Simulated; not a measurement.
Input (r2SCAN/def2-TZVP):

Input:
```yaml
crystal:
  periodic: [false, false, false]
  atoms:
    - {symbol: Lu, position_ang: [0.00000000, 0.00000000, 0.00000000]}
basis:
  gaussian:
    orbitals: def2-TZVP
hamiltonian:
  xc: {name: r2SCAN}
magnetization: {spin_polarized: true, initial_magnetization: 1}
scf: {lower_state_search: full}
```

Output:

```
Functional definition: r2SCAN
integrals: 0.04 GiB planned
754 factors; their error is unknown
mean field: 0.38 GiB planned
mean field evaluation 1: about -33619.9677 eV, gradient 2.7e1 eV
mean field evaluation 2: about -33617.8796 eV, gradient 6.9e1 eV
mean field evaluation 4: about -33620.5101 eV, gradient 1.4e0 eV
mean field evaluation 8: about -33620.5381 eV, gradient 7.4e-2 eV
mean field evaluation 16: about -33620.5381 eV, gradient 1.4e-4 eV
mean field evaluation 32: about -33620.4690 eV, gradient 3.7e-2 eV
mean field evaluation 64: about -33619.4746 eV, gradient 1.3e-4 eV
mean field evaluation 96: about -33620.5381 eV, gradient 8.5e-6 eV
mean field evaluation 128: about -33619.2329 eV, gradient 4.6e0 eV
mean field evaluation 160: about -33619.9838 eV, gradient 2.7e1 eV
mean field evaluation 192: about -33620.5396 eV, gradient 1.2e-1 eV
mean field evaluation 224: about -33620.5381 eV, gradient 2.1e-5 eV
mean field evaluation 256: about -33620.5381 eV, gradient 7.5e-3 eV
mean field evaluation 288: about -33620.5381 eV, gradient 1.3e-4 eV
mean field -33620.53813770 eV, -1235.5319877414 hartree, gradient 1.1e-5 eV, S^2 0.872309; 20 other end points of the search recorded, 0 dependent functions left out
reference -33620.53816346 eV, -1235.5319886879 hartree; 22, 21 occupied and 74, 75 virtual orbitals, 754 factors
Total energy: -33620.53816346 eV, -1235.5319886879 hartree
```

The determinant is spin-contaminated: <S^2> is 0.87 against 0.75 for a pure state.
